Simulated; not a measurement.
Reactions of C2H7AlOSi, SMILES `[SiH3][Al]1[CH2]C[O]1`.

Gas-phase electronic energies from the program, PBE0-D4/def2-TZVP geometries. CCSD(T)/CBS adds triple-zeta CCSD(T) − MP2 to the extrapolated MP2 energy (def2 sets, frozen cores). This one scheme is used for every species, atoms too. Functionals use def2-TZVPP. B3LYP here is the variant with VWN-RPA as its local correlation; programs differ in this. Open shells (•) are unrestricted, without spin–orbit coupling. Spin–orbit coupling would lower the free atoms: a little for Al, C, O, Si. One conformer a species, not always the lowest.

```
                                                                       reaction  B2PLYP (kJ/mol)  B3LYP-D4 (kJ/mol)  ωB97X-V (kJ/mol)  CCSD(T)/CBS(def2) (kJ/mol)
                                `[SiH3][Al]1[CH2]C[O]1` → `O[SiH]1C[CH2][AlH]1`                3                  2                 1                          -6
                             `[SiH3][Al]1[CH2]C[O]1` → `O/C=[C](\[AlH2])[SiH3]`              119                111               126                         122
                 `[SiH3][Al]1[CH2]C[O]1` + CH₃OH → `C[O][Al]1[CH2]C[O]1` + SiH₄             -136               -132              -128                        -128
`[SiH3][Al]1[CH2]C[O]1` + `FB(Cl)CCl` → `[Cl][Al]1[CH2]C[O]1` + `FB(Cl)C[SiH3]`             -249               -243              -244                        -249
                               `[SiH3][Al]1[CH2]C[O]1` → `[CH2]1OC[SiH2][AlH]1`              175                164               165                         171
                         `[SiH3][Al]1[CH2]C[O]1` → Al• + 2 C• + 7 H• + O• + Si•             4203               4243              4278                        4260
                               `[SiH3][Al]1[CH2]C[O]1` → `C=[C]([AlH2])[SiH2]O`               -2                 -5                12                          -5
                           `[SiH3][Al]1[CH2]C[O]1` → `[CH2]1O[SiH2][CH2][AlH]1`              -35                -38               -38                         -39
                  `[SiH3][Al]1[CH2]C[O]1` + NH₃ → `[NH2][Al]1[CH2]C[O]1` + SiH₄              -87                -83               -81                         -81
                   `[SiH3][Al]1[CH2]C[O]1` + HCl → `[Cl][Al]1[CH2]C[O]1` + SiH₄             -165               -159              -159                        -159
```

Largest T1 diagnostic: 0.018, for Al•.

Wall times of runs on species here (2 to 13 atoms): PBE0-D4/def2-TZVPP single point (15 runs), 0.2 to 8.1 s each; B3LYP-D4/def2-TZVPP single point (15 runs), 0.25 to 8 s each; wB97X-V/def2-TZVPP single point (15 runs), 0.6 to 12 s each; PBE0-D4/def2-TZVP relaxation (15 runs), 0.65 s to 2.8 min each; PBE0-D4/def2-TZVP vibrational analysis (8 runs), 1.5 s to 3.5 min each; CCSD(T)/def2-TZVPP single point (15 runs), 0.25 s to 6.6 min each. They ran on 2 to 4 threads of various AMD EPYC, Arm Neoverse and Intel Xeon processors (where recorded). Some hosts were shared with other jobs. The program was a development build.
